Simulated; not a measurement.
Results of a calculation; reference values are marked as such.
The californium ion Cf86+, configuration [Ne] 3s2.

Code: a radial shooting solver on a logarithmic mesh with Libxc functionals. Model: non-relativistic Kohn-Sham, TPSS, spin-polarised, spherical densities, point nucleus; meta-GGA in the generalised Kohn-Sham scheme; relativity is left out, which matters for an element this heavy.

Energy parts (eV):
total: -524129.78
kinetic: 524115.77
electron-nucleus: -1075244.49
Hartree: 31806.48
exchange-correlation: -4807.54

Orbitals (lengths in bohr, moments of r in powers of bohr; <r^-3> diverges for s and p1/2; r(90%) holds 90 % of the orbital's charge):
| orbital | occ. | eigenvalue (eV) | <r^-3> | r(90%) | <r^4> | <1/r> |
|---|---|---|---|---|---|---|
| 1s | 2 | -123232.2 | - | 0.0274 | 2.530e-07 | 97.49 |
| 2s | 2 | -28282.81 | - | 0.0968 | 0.00003657 | 23.52 |
| 2p | 6 | -27784.23 | 35190 | 0.0858 | 0.00002241 | 23.49 |
| 3s | 2 | -12061.99 | - | 0.212 | 0.0008618 | 10.12 |

The highest occupied level is 3s at -12062.0 eV. For comparison, the ionisation energy in NIST's Atomic Spectra Database is 14080 eV (theoretical). In exact Kohn-Sham theory the highest level is minus the ionisation energy, but local and semilocal functionals leave it too shallow, through self-interaction and a potential that decays too fast; potentials with the right tail come closer.

Run time: the run behind this took 0.07 s of wall time on one thread (processor not recorded).
